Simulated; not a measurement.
C$_{2}$H$_{9}$AsFGa (`[CH3][Ga-]([CH3])([F])[AsH3+]`). Charge 0, multiplicity 1. Geometry: relaxed with PBE0-D4/def2-TZVP.

```xyz
14

C     0.691   -1.814   -0.897
Ga    0.708    0.042   -0.250
C     0.372    1.729   -1.201
F     1.726    0.260    1.221
As   -1.311    0.022    1.621
H    -0.237   -2.048   -1.424
H     1.518   -1.973   -1.595
H     0.812   -2.512   -0.067
H     0.351    2.567   -0.503
H    -0.573    1.700   -1.748
H     1.169    1.914   -1.926
H    -1.305    1.234    2.518
H    -1.104   -1.000    2.711
H    -2.816   -0.121    1.539
```

(1) What is the dipole moment at ωB97M-V/def2-TZVPP? (Estimate.)

(2) And with PBE, r2SCAN, B3LYP? (Best estimate.)

(3) Give the Mulliken charges with ωB97M-V, PBE, B3LYP in def2-TZVPP. (Best estimate.)

Results:

(1) Computed: 3.43 D, with components (-3.42, -0.32, -0.13) D in this frame, pointing from negative to positive charge.

(2) The program gave: PBE 3.31 D, r2SCAN 3.43 D, B3LYP 3.41 D.

(3) Computed: 
```json
{"atom": "C1", "ωB97M-V": "-0.51", "PBE": "-0.41", "B3LYP": "-0.42"}
{"atom": "Ga2", "ωB97M-V": "0.62", "PBE": "0.51", "B3LYP": "0.59"}
{"atom": "C3", "ωB97M-V": "-0.51", "PBE": "-0.41", "B3LYP": "-0.42"}
{"atom": "F4", "ωB97M-V": "-0.44", "PBE": "-0.40", "B3LYP": "-0.45"}
{"atom": "As5", "ωB97M-V": "0.00", "PBE": "0.08", "B3LYP": "0.10"}
{"atom": "H6", "ωB97M-V": "0.11", "PBE": "0.09", "B3LYP": "0.09"}
{"atom": "H7", "ωB97M-V": "0.12", "PBE": "0.10", "B3LYP": "0.09"}
{"atom": "H8", "ωB97M-V": "0.12", "PBE": "0.10", "B3LYP": "0.10"}
{"atom": "H9", "ωB97M-V": "0.12", "PBE": "0.10", "B3LYP": "0.09"}
{"atom": "H10", "ωB97M-V": "0.11", "PBE": "0.09", "B3LYP": "0.09"}
{"atom": "H11", "ωB97M-V": "0.12", "PBE": "0.10", "B3LYP": "0.09"}
{"atom": "H12", "ωB97M-V": "0.05", "PBE": "0.02", "B3LYP": "0.02"}
{"atom": "H13", "ωB97M-V": "0.05", "PBE": "0.02", "B3LYP": "0.02"}
{"atom": "H14", "ωB97M-V": "0.04", "PBE": "0.01", "B3LYP": "0.00"}
```

B3LYP here is the variant with VWN-RPA as its local correlation; programs differ in this.

Wall times of runs on this molecule (14 atoms): PBE0-D4/def2-TZVPP single point, 11 s; B97M-V/def2-TZVPP single point, 18 s; wB97M-V/def2-TZVPP single point, 27 s; PBE0-D4/def2-TZVP relaxation, 8 min; PBE0-D4/def2-TZVP vibrational analysis, 10 min. They ran on 8 threads of Intel Xeon at 2.5 GHz. The hosts were shared, so the times are rough. The program was a development build.
